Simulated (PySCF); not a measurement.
CH7GeNOSi.
Numbering: `[O:1]=[CH:2][GeH2:3][NH:4][SiH3:5]` (hydrogens: H6 on C2; H7, H8 on Ge3; H9 on N4; H10, H11, H12 on Si5)

Geometry (PBE0-D3(BJ)/def2-SVP, Å), atoms numbered from 1 in this order:
```xyz
12
CH7GeNOSi angstrom
O      2.4936    0.0745    1.2139
C      2.4922    0.0041    0.0119
Ge     0.7377    0.0131   -0.9543
N     -0.3986    0.0711    0.4709
Si    -2.1250   -0.0353    0.5373
H      3.4617   -0.0660   -0.5512
H      0.6296    1.2553   -1.8629
H      0.5778   -1.2593   -1.8118
H      0.1375    0.1027    1.3388
H     -2.7232    1.0724    1.3474
H     -2.6216    0.0621   -0.8697
H     -2.6225   -1.3230    1.1212
```

Method used: TDDFT CAM-B3LYP/def2-SVPD, vertical, gas phase, core orbitals frozen in the response in PySCF 2.14.0, density-fitted response routines. Relativistic effects, spin–orbit coupling among them, are left out although an element past zinc is present.

Broadening: Gaussians 0.25 eV wide at half height, area fixed by f = 4.319×10⁻⁹ ∫ε dν̃. The width is an assumption, not a result. The curve ends short of the highest state used, and states not computed would add to its high-energy end.

| E (eV) | ε (L mol⁻¹ cm⁻¹) |
| --- | --- |
| 3.03 | 0 |
| 3.20 | 9 |
| 3.38 | 57 |
| 3.56 | 19 |
| 3.74 | 0 |
| 3.91 | 0 |
| 4.09 | 0 |
| 4.27 | 0 |
| 4.44 | 0 |
| 4.62 | 0 |
| 4.80 | 0 |
| 4.98 | 2 |
| 5.15 | 152 |
| 5.33 | 860 |
| 5.51 | 274 |
| 5.69 | 10 |
| 5.86 | 219 |
| 6.04 | 689 |
| 6.22 | 218 |
| 6.39 | 1781 |
| 6.57 | 2808 |
| 6.75 | 4584 |
| 6.93 | 3999 |
| 7.10 | 2161 |

Task: Where are the band maxima, and which computed states make them?

Result: 364 nm (3.40 eV), ε about 58, made up of S1 (100%); 232 nm (5.35 eV), ε about 870, made up of S2 (100%); 206 nm (6.02 eV), ε about 700, made up of S3 (100%); 191 nm (6.51 eV), ε about 3100, made up of S4 (97%); 182 nm (6.83 eV), ε about 5600, made up of S5 (57%) and S6 (42%) (ε in L mol⁻¹ cm⁻¹; maxima over ε = 5, shares over 10%). At its high-energy end, 7.10 eV, the curve is still rising (ε about 2200, from S6 and S7). The states used: S1 3.40 eV (f 0.0005); S2 5.35 eV (f 0.0081); S3 6.02 eV (f 0.0065); S4 6.50 eV (f 0.028); S5 6.79 eV (f 0.032); S6 6.88 eV (f 0.025); S7 7.21 eV (f 0.028); S8 7.48 eV (f 0.103); S9 7.59 eV (f 0.0013); S10 7.70 eV (f 0.0053).

Task: Coming from long wavelengths, where does ε first pass 100 L mol⁻¹ cm⁻¹?

Result: At about 242 nm (5.13 eV), 1.73 eV above S1.

Task: What would ε be at 6.83 eV, the highest of these maxima, with half the width (0.125 eV)?

Result: About 8680 L mol⁻¹ cm⁻¹ against 5630, a factor of about 1.5; a lone state at its own centre would give exactly 2.

Task: Does any computed singlet lie in the visible range?

Result: No computed singlet lies in the visible range (380 to 750 nm); the lowest, at 364 nm, stands 0.14 eV above its violet end (3.26 eV); a Tamm–Dancoff triplet lies at 451 nm, without intensity as long as spin–orbit coupling is left out.

All these states lie below the vertical ionisation energy of 9.38 eV (ΔSCF).

One conformer stands for the species.

Cost: the TDDFT CAM-B3LYP/def2-SVPD run behind this (12 atoms in its input) took 4.6 min of wall time on one thread of Arm Neoverse N1, with a peak memory of 1 GiB. The host was shared with other jobs, which can slow a run.
